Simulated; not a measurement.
Values are calculated unless marked as measured or tabulated.
Excited configurations of the mendelevium ion Md68+: one electron is placed in a higher orbital outside [Ar] 3d10 4s2 4p2. The ground configuration is [Ar] 3d10 4s2 4p3. Level of theory: Dirac Kohn-Sham, PBE, spin-unpolarised, spherical densities, finite nucleus; open shells fill j = l - 1/2 first; Fermi nuclear charge, rms radius 5.89 fm (estimated from 0.836 A^(1/3) + 0.57 fm) (a radial shooting solver on a logarithmic mesh with Libxc functionals). Excitation = E - E(ground); binding = E(ion) - E, where the ion is the core of charge +69; n* = 69/sqrt(2 binding) in atomic units. These energies are relativistic, and a one-electron ion of charge +69 with no core already has n* below n in this formula (Dirac formula, point nucleus: 5s1/2 4.883, 5f5/2 4.977, 6s1/2 5.880, 6p1/2 5.880, 6d3/2 5.952, 6f5/2 5.973, 7p1/2 6.878, 7d3/2 6.949, 7f5/2 6.971). The quantum defect is therefore taken as that value minus n*, so that it holds no relativistic shift of the bare ion.

5s1/2: excitation (eV) 1603.2; binding (eV) 3377.2; quantum defect 0.504; eigenvalue (eV) -3350.2; <r> (bohr) 0.4177
5f5/2: excitation (eV) 2236.8; binding (eV) 2743.6; quantum defect 0.118; eigenvalue (eV) -2716.9; <r> (bohr) 0.4246
6s1/2: excitation (eV) 2740.3; binding (eV) 2240.1; quantum defect 0.503; eigenvalue (eV) -2224.7; <r> (bohr) 0.6293
6p1/2: excitation (eV) 2787.6; binding (eV) 2192.8; quantum defect 0.445; eigenvalue (eV) -2177.4; <r> (bohr) 0.6290
6d3/2: excitation (eV) 2991.8; binding (eV) 1988.6; quantum defect 0.244; eigenvalue (eV) -1973.9; <r> (bohr) 0.6658
6f5/2: excitation (eV) 3089.2; binding (eV) 1891.2; quantum defect 0.121; eigenvalue (eV) -1876.3; <r> (bohr) 0.6568
7p1/2: excitation (eV) 3415.4; binding (eV) 1565.0; quantum defect 0.444; eigenvalue (eV) -1554.4; <r> (bohr) 0.8863
7d3/2: excitation (eV) 3539.7; binding (eV) 1440.7; quantum defect 0.244; eigenvalue (eV) -1430.9; <r> (bohr) 0.9350
7f5/2: excitation (eV) 3599.1; binding (eV) 1381.3; quantum defect 0.123; eigenvalue (eV) -1371.3; <r> (bohr) 0.9318

The Delta-SCF ionisation energy is 4980.4 eV (NIST Atomic Spectra Database: 4970 eV, theoretical). Self-interaction in the functional shifts the binding energies and quantum defects, so they are the method's values and not measured ones. Spin polarisation and multiplet splitting are left out, so open shells lie too high by an amount that depends on their filling.

Beside tabulated values, note that spin-unpolarised runs miss the spin-polarisation part of the exchange energy of open shells.

Run times: 11 timed runs behind this needed 0.06 to 0.08 s of wall time each (median 0.07 s), on one thread (processor not recorded).
